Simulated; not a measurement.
Reaction (redistribution): `N[SiH2][SiH2]N` + `[NH2][GeH2][CH]=O` → `N[SiH2]C=O` + `N[SiH2][GeH2][NH2]`

Calculated with an electronic-structure code (gas phase, PBE0-D4/def2-TZVP geometries, no zero-point term in ΔE). CCSD(T)/CBS adds triple-zeta CCSD(T) − MP2 to the extrapolated MP2 energy (def2 sets, frozen cores). Functionals use def2-TZVPP. For Ge outer-core shells are correlated without core-valence functions, which leaves a few kJ/mol of doubt a bond. Scalar relativity is left out up to krypton. Each species was taken in one conformer, which may not be the lowest.

(1) Is it downhill or uphill in electronic energy at CCSD(T)/CBS, and by how much? (Estimate.)

(2) What do these levels give: ωB97X-V, ωB97M-V, B2PLYP, PBE, r2SCAN, PBE0, MP2/def2-TZVPP, CCSD/def2-TZVPP, SCS-MP2/def2-QZVPP, HF/CBS(def2), MP2/CBS(def2), CCSD/CBS(def2)? (Best estimate.)

Largest T1 diagnostic among the species: 0.014.

## Answers

(1) Computed: Downhill: ΔE = -25.4 kJ/mol.

(2) The calculation gave: ωB97X-V -22.4, ωB97M-V -26.9, B2PLYP -24.9, PBE -22.0, r2SCAN -25.2, PBE0 -23.0, MP2/def2-TZVPP -24.4, CCSD/def2-TZVPP -23.0, SCS-MP2/def2-QZVPP -25.3, HF/CBS(def2) -26.3, MP2/CBS(def2) -27.3, CCSD/CBS(def2) -25.9 kJ/mol.

Wall times of runs on species here (9 to 12 atoms): PBE0-D4/def2-TZVPP single point (4 runs), 1.6 to 3 s each; PBE0-D4/def2-TZVP vibrational analysis (2 runs), 68 s to 1.9 min each. They ran on 2 to 4 threads of various Arm Neoverse and Intel Xeon processors. The hosts were shared, and the program was a development build.
